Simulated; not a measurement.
Au, configuration [Xe] 4f14 5d10 6s1. Calculated with a radial shooting solver on a logarithmic mesh with Libxc functionals: scalar-relativistic Kohn-Sham, PBE, spin-polarised, spherical densities, point nucleus; open shells are filled with parallel spins first (spin-orbit coupling, left out, can overturn this in heavy ions).

Local quantities along the radius. ELF = 1/(1 + alpha^2) is the electron localisation function; alpha = (tau - tau_W)/tau_unif compares the Pauli kinetic energy density with that of the uniform gas (summed over spins). tau is taken from the large components.

```
   r/bohr * ELF (the largest magnitude, 0.999, reaches the edge; | marks zero)
 0.001596 |                                                      *
 0.001858 |                                                      *
 0.002163 |                                                      *
 0.002518 |                                                      *
 0.002932 |                                                      *
 0.003413 |                                                      *
 0.003973 |                                                      *
 0.004625 |                                                      *
 0.005385 |                                                      *
 0.006268 |                                                      *
 0.007356 |                                                     *
 0.008564 |                                                     *
  0.00997 |                                                   *
  0.01161 |                                                 *
  0.01351 |                                           *
  0.01573 |                                   *
  0.01831 |                          *
  0.02132 |                   *
  0.02482 |                 *
  0.02889 |                    *
  0.03363 |                           *
  0.03947 |                                  *
  0.04595 |                                       *
  0.05349 |                                        *
  0.06227 |                                    *
   0.0725 |                           *
   0.0844 |                    *
  0.09825 |                   *
   0.1144 |                         *
   0.1332 |                                  *
    0.155 |                                      *
   0.1819 |                                   *
   0.2118 |                        *
   0.2465 |               *
    0.287 |                  *
   0.3341 |                               *
    0.389 |                                      *
   0.4528 |                                      *
   0.5272 |                               *
   0.6137 |                     *
   0.7145 |                *
   0.8318 |                     *
   0.9761 |                               *
    1.136 |                                   *
    1.323 |                                 *
     1.54 |                            *
    1.793 |                      *
    2.087 |                  *
     2.43 |               *
    2.829 |             *
    3.293 |           *
    3.834 |        *
    4.499 |     *
    5.237 |  *
    6.097 | *
    7.098 |*
    8.263 *
    9.619 *
```

On this mesh the ELF has minima near r = 0.025, 0.098, 0.25, 0.71 bohr, which separate the shells, and maxima near 0.053 (0.74), 0.16 (0.72), 0.39 (0.70), 1.1 (0.65).

Run time: the calculation behind this needed 0.33 s of wall time on one thread of Intel Xeon Platinum 8375C. The host was shared with other jobs.
